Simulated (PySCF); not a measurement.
All of these have the formula C6H9NO. Level of theory: PySCF, TDDFT PBE0/def2-SVPD, vertical, gas phase, core orbitals frozen in the response. Geometries: GFN2-xTB; one conformer of each isolated species. Triplets are in the Tamm–Dancoff approximation.

**Question.** Rank by computed lowest singlet excitation energy, highest first.
A. `C[C@H]1CC/C1=N\C=O`
B. `N#CCC(=O)C(C)C`
C. `C=CC/C=C/C(N)=O`
D. `CC1=C[C@@H]1N(C)C=O`
E. `CC(=O)N[C@H]1C=CC1`

**Answer.** E (5.76 eV), D (5.61 eV), C (4.67 eV), A (4.54 eV), B (4.41 eV).

```
             SMILES  S1 (eV)  LUMO (eV)  T1 (eV)  α (au)  HOMO (eV)      S1 mainly
 CC(=O)N[C@H]1C=CC1     5.76      -0.06     4.30    80.5      -7.14  H-1→L+2 (31%)
CC1=C[C@@H]1N(C)C=O     5.61      -0.21     4.44    80.2      -7.05      H→L (96%)
    C=CC/C=C/C(N)=O     4.67      -1.02     3.87    87.7      -7.38      H→L (93%)
 C[C@H]1CC/C1=N\C=O     4.54      -0.99     4.08    82.1      -7.23      H→L (91%)
     CC(C)C(=O)CC#N     4.41      -1.28     3.81    76.4      -7.91      H→L (97%)
```

H and L stand for HOMO and LUMO.

- `CC(=O)N[C@H]1C=CC1`: Löwdin shares by element: HOMO oxygen 29%, nitrogen 22%, carbon 22% or more (atoms not listed hold the other 26%); LUMO carbon 62% or more, hydrogen 11% or more (atoms not listed hold the other 27%).
- `CC1=C[C@@H]1N(C)C=O`: Löwdin shares by element: HOMO nitrogen 41%, oxygen 26%, carbon 13% or more (atoms not listed hold the other 20%); LUMO carbon 74% or more, hydrogen 8% or more (atoms not listed hold the other 18%).
- `C=CC/C=C/C(N)=O`: Löwdin shares by element: HOMO oxygen 66%, carbon 18% or more, nitrogen 6%; LUMO carbon 60% or more, oxygen 9% (atoms not listed hold the other 31%).
- `C[C@H]1CC/C1=N\C=O`: Löwdin shares by element: HOMO oxygen 42%, nitrogen 23%, carbon 17% or more (atoms not listed hold the other 18%); LUMO carbon 46% or more, nitrogen 26% (atoms not listed hold the other 28%).
- `CC(C)C(=O)CC#N`: S1 has the pattern of n→π* at C=O.

Cost: 5 timed runs behind this (TDDFT PBE0/def2-SVPD; inputs of 17 atoms) needed 25 to 72 s of wall time each (median 38 s), on one thread of various AMD EPYC and Arm Neoverse processors. The hosts were shared, so the times are rough.
